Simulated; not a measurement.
`C=N[CH](F)[GeH3]` + `NC#CO` → `NC#C[O][GeH3]` + `C=NCF`  (ligand exchange at a Ge–C bond)

Isolated molecules relaxed with PBE0-D4/def2-TZVP; ΔE leaves out vibrations. CCSD(T)/CBS adds triple-zeta CCSD(T) − MP2 to the extrapolated MP2 energy (def2 sets, frozen cores). For Ge outer-core shells are correlated without core-valence functions, which leaves a few kJ/mol of doubt a bond. Scalar relativity is left out up to krypton. One conformer a species, not always the lowest.

| species | CCSD(T)/CBS(def2) energy (Eh) |
| --- | --- |
| `C=N[CH](F)[GeH3]` | -2310.26288 |
| `NC#CO` | -207.68085 |
| `NC#C[O][GeH3]` | -2285.00482 |
| `C=NCF` | -232.96675 |

**Question.** Work out ΔE.

**Answer.** ΔE = (-2285.00482) + (-232.96675) − (-2310.26288) − (-207.68085) = -0.02784 Eh = -0.76 eV.

Largest T1 diagnostic among the species: 0.013.

The D4 term adds +0.03 eV with B3LYP and +0.02 eV with PBE0; it sums over pairs of atoms, weighted by their polarisabilities, and B3LYP, whose exchange is more repulsive, gets the larger term. In def2-TZVPP, CCSD(T) changes the Hartree–Fock value by +0.22 eV (the triples alone add +0.02 eV) and MP2 changes it by +0.20 eV.

B3LYP here is the variant with VWN-RPA as its local correlation; programs differ in this.

Wall-clock times of runs on species here (7 to 11 atoms): PBE0-D4/def2-TZVPP single point (4 runs), 1.1 to 2.4 s each on 2 to 4 threads; PBE0-D4/def2-TZVP vibrational analysis (2 runs), 39 to 68 s each on 2 threads. They ran on various Arm Neoverse and Intel Xeon processors. The hosts were shared, and the program was a development build.
